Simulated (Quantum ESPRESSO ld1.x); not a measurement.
Values are calculated unless marked as measured or tabulated.
Species: Bk IV. Configuration: [Rn] 5f8. Level of theory: Dirac Kohn-Sham, PBEsol, spin-unpolarised, spherical densities, point nucleus; open shells are shared between the two j in proportion to 2j + 1 (ld1.x of Quantum ESPRESSO 7.5).

Normalised radial functions P(r) = r R(r) (large component), r in bohr:

```
   r/bohr * 5d3/2, o 6s1/2, + 5f5/2 (the largest magnitude, 1.33, reaches the edge; | marks zero, & curves that meet)
 0.002237                             & o
 0.002604                             &  o
 0.003007                             &  o
 0.003501                             &  o
 0.004043                             &  o
 0.004669                             &  o
 0.005436                             &  o
 0.006278                             &  o
  0.00725                             & o
 0.008441                             & o
 0.009748                             & o
  0.01126                             &o
  0.01311                             &*
  0.01514                             &*
  0.01748                            o+*
  0.02035                           o + *
   0.0235                          o  + *
  0.02714                         o   +  *
   0.0316                         o   +   *
  0.03649                         o   +    *
  0.04214                         o   |+     *
  0.04906                           o |+      *
  0.05666                             o+       *
  0.06596                             | &       *
  0.07618                             |  +o      *
  0.08797                             |   + o   *
   0.1024                             |    +o  *
   0.1183                             |    o&
   0.1366                             |*o     +
    0.159                         * o |        +
   0.1837                    *   o    |         +
   0.2121               *     o       |          +
   0.2469              *      o       |         +
   0.2852               *        o    |       +
   0.3293                    *        o    +
   0.3834                             *+    o
   0.4428                         +   |        * o
   0.5113                   +         |           o     *
   0.5953              +              |       o               *
   0.6875           +                 |o                         *
    0.794         +            o      |                         *
   0.9243         +    o              |                     *
    1.067         o+                  |               *
    1.243        o   +                |          *
    1.435          o    +             |      *
    1.657              o   +          |  *
     1.93                  o +        | *
    2.228                      o+     |*
    2.574                         &   *
    2.996                          +o *
     3.46                            &*
    3.996                            +&
    4.652                             &
    5.372                             &
```

5d3/2: eigenvalue -156.92 eV, 2 radial nodes at r = 0.142, 0.385 bohr, <r> = 0.773 bohr, 90 % of the charge inside 1.12 bohr. 6s1/2: eigenvalue -82.091 eV, 5 radial nodes at r = 0.0139, 0.0581, 0.150, 0.328, 0.703 bohr, <r> = 1.32 bohr, 90 % of the charge inside 1.87 bohr. 5f5/2: eigenvalue -32.445 eV, 1 radial node at r = 0.390 bohr, <r> = 1.15 bohr, 90 % of the charge inside 1.82 bohr.

The calculation behind this took 2.1 s (wall time) on one thread (processor not recorded).
